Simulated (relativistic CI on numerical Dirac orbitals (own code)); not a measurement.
**Electric-dipole lines of U³⁺**

These numbers are calculated, not measured: Dirac-Coulomb-Breit CI, orbitals from a KLI potential per configuration, model QED, valence Slater integrals scaled by 0.85, P86 correlation energy added to each configuration (own radial code, finite nucleus).

CI space (outside the closed core [Xe] 4f14 5d10 6s2): 5f³6p⁶, 5f²6p⁶6d, 5f²6p⁶7s, 5f²6p⁶7p, 5f²6p⁶5g, 5f³6p⁵6d, 5f²6p⁶8s, 5f6p⁶6d7p, 5f²6p⁶7d, 5f²6p⁶6f, 5f6p⁶6d6f, 5f²6p⁶8p, 5f6p⁶7s7p, 5f²6p⁶9s, 5f²6p⁶8d, 5f²6p⁶7f, 5f⁴6p⁵, 5f²6p⁶9p, 5f³6p⁵7s, 5f6p⁶6f7s, 5f6p⁶5g6f, 5f6p⁶6d², 6p⁶6d³, 6p⁶6d²7s, 6p⁶6d²7p, 6p⁶5g6d², 5f6p⁵6d³, 6p⁶6d²8s, 5f6p⁶6d7s, 6p⁶6d7s², 6p⁶6d7s7p, 6p⁶5g6d7s, 5f6p⁵6d²7s, 6p⁶6d7s8s, 5f6p⁶7s², 6p⁶7s²7p, 6p⁶5g7s², 5f6p⁵6d7s², 6p⁶7s²8s. Double excitations out of closed p, d and f shells are left out; levels of such configurations are missing from the list, as are those of other unlisted configurations, and high levels can miss mixing partners.

```
λ vac (nm)                  Lower                    Upper   A (s⁻¹)  log gf  S velocity/length
    139.16   5f²6p⁶6d ⁴K17/2 [82]   5f²6p⁶7p ⁴I°15/2 [303]  1.10e+09    0.71               0.68
    139.57   5f²6p⁶6d ⁴K15/2 [56]   5f²6p⁶7p ⁴I°13/2 [277]  5.92e+08    0.38               0.66
    143.18  5f²6p⁶6d ²L15/2 [133]   5f²6p⁶7p ²I°13/2 [341]  7.00e+08    0.48               0.63
    144.55  5f²6p⁶6d ²L17/2 [146]   5f²6p⁶7p ²K°15/2 [348]  1.12e+09    0.75               0.62
    147.27  5f²6p⁶7s ²H11/2 [152]   5f6p⁶6d7s ²G°9/2 [350]  1.40e+09    0.66               0.96
    152.07  5f²6p⁶7s ²I11/2 [165]    5f²6p⁶7p ²H°9/2 [358]  2.15e+09    0.87               0.95
    152.47  5f²6p⁶6d ²K15/2 [101]   5f²6p⁶7p ²I°13/2 [297]  5.27e+08    0.41               0.65
    154.00   5f²6p⁶6d ⁴K13/2 [40]   5f²6p⁶7p ⁴I°11/2 [221]  3.33e+08    0.15               0.64
    154.30  5f²6p⁶7s ²I13/2 [167]  5f6p⁶6d7s ²H°11/2 [357]  1.60e+09    0.84               0.98
    156.63   5f²6p⁶6d ²H11/2 [37]   5f6p⁶6d² ²H°11/2 [215]  2.68e+08    0.07               0.90
    156.76   5f²6p⁶6d ⁴K11/2 [25]    5f²6p⁶7p ⁴I°9/2 [194]  6.47e+08    0.38               0.62
    157.42    5f²6p⁶6d ⁴I9/2 [26]    5f²6p⁶7p ⁴I°9/2 [194]  3.74e+08    0.14               0.66
    160.21    5f²6p⁶6d ⁴I9/2 [26]    5f²6p⁶7p ²G°7/2 [190]  2.54e+08   -0.11               0.68
    167.40  5f²6p⁶7p ⁴I°9/2 [194]    5f²6p⁶7d ⁴K11/2 [389]  1.21e+09    0.78               0.85
    173.32  5f²6p⁶6d ²K15/2 [148]   5f²6p⁶7p ²I°13/2 [316]  6.98e+08    0.64               0.91
    174.56  5f²6p⁶7s ²I13/2 [167]   5f²6p⁶7p ²K°15/2 [348]  1.24e+09    0.96               0.85
    179.21  5f²6p⁶7s ⁴H13/2 [144]   5f²6p⁶7p ⁴I°15/2 [303]  9.42e+08    0.86               0.89
    182.47  5f²6p⁶7s ⁴H11/2 [128]   5f²6p⁶7p ⁴I°13/2 [277]  5.07e+08    0.55               0.88
    182.81   5f²6p⁶7s ²G9/2 [154]   5f²6p⁶7p ²H°11/2 [324]  6.77e+08    0.61               0.83
    183.33  5f²6p⁶7s ²I11/2 [165]   5f²6p⁶7p ²I°13/2 [341]  6.22e+08    0.64               0.84
```

Terms are leading LS components. Brackets give the number of a level in order of energy, since labels repeat. The list gives strong lines, with weight on those to low levels, among the lowest 400 of 7738 levels, so that lines to higher ones, which can be the strongest, are missing, and without lines across small gaps between configurations, and without 39 lines that miss the measured interval by over 3.5 %, start from a term whose rates miss tabulated ones by over 60 %, have gauges far apart or, lacking measured levels, span too small a gap for the errors found; lines with a level outside our table were not tested and can miss by more. Levels whose partners in the same complex of configurations lie outside the list can be far off, and so can their lines. Rates are taken at the computed energies, electric ones in the length gauge. A velocity-to-length ratio far from 1 marks an uncertain rate.

Correlation outside the listed configurations is missing or only estimated: errors of thousands of cm⁻¹ between configurations and terms are usual at this charge. Rates and lifetimes follow the computed energies and can be off by large factors. The fine structure of a lone outer electron comes out too small, for d and f at times inverted, and misplaced configurations move strength between like terms.

LS names give the leading component of a level, which can be under half, so a name can repeat, a term be missing and a line seem to break the LS rules.

Cost: the run behind this took 15 s (wall time) on one thread of Arm Neoverse V2. The host was shared with other jobs.
